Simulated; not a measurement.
Reactions of `NC(O)[SeH]`.

Program: an electronic-structure code. Geometries: PBE0-D4/def2-TZVP. ΔE: electronic, gas phase. CBS: MP2 limit from def2 TZ/QZ plus the TZ coupled-cluster correction, frozen cores. This one scheme is used for every species, atoms too. For atomizations the MP2-based limit and the directly extrapolated one differ by several kJ/mol either way, and by 10 to 25 for some Ge, Se and Sn compounds, so smaller differences from it don't rank the levels. Open shells (•) are unrestricted, without spin–orbit coupling. Spin–orbit coupling would lower the free atoms: a little for C, O; clearly for Se. Bonds to Se are less sure, by a few kJ/mol each and by 10 to 20 or more in all where they break to atoms, as the def2 sets lack core-valence functions. Scalar relativity is left out up to krypton. One conformer a species, not always the lowest.

| reaction | HF/CBS(def2) (kJ/mol) | CCSD/CBS(def2) (kJ/mol) | CCSD(T)/CBS(def2) (kJ/mol) |
| --- | --- | --- | --- |
| `NC(O)[SeH]` + `B[SeH]` → `B[Se]C(N)O` + H₂Se | 3 | -9 | -11 |
| `NC(O)[SeH]` + CH₃OH → `COC(O)[SeH]` + NH₃ | -6 | -7 | -8 |
| `NC(O)[SeH]` + H₂S → `NC(S)[SeH]` + H₂O | 1 | -20 | -23 |
| `NC(O)[SeH]` + H–F → `NC(F)[SeH]` + H₂O | -12 | -3 | -1 |
| `NC(O)[SeH]` → C• + 5 H• + N• + O• + Se• | 1980 | 2988 | 3048 |
| `NC(O)[SeH]` + H₂ → `OC[SeH]` + NH₃ | -89 | -77 | -71 |
| `NC(O)[SeH]` + `[SiH3]S` → `NC(O)S[SiH3]` + H₂Se | -7 | -9 | -9 |

Largest T1 diagnostic: 0.013, for `B[Se]C(N)O`.

Wall times of runs on species here (2 to 12 atoms): PBE0-D4/def2-TZVP relaxation (16 runs), 0.15 to 46 s each; PBE0-D4/def2-TZVP vibrational analysis (14 runs), 0.15 s to 2.9 min each. They ran on 2 to 4 threads of various AMD EPYC, Arm Neoverse and Intel Xeon processors (where recorded). Some hosts were shared with other jobs. The program was a development build.
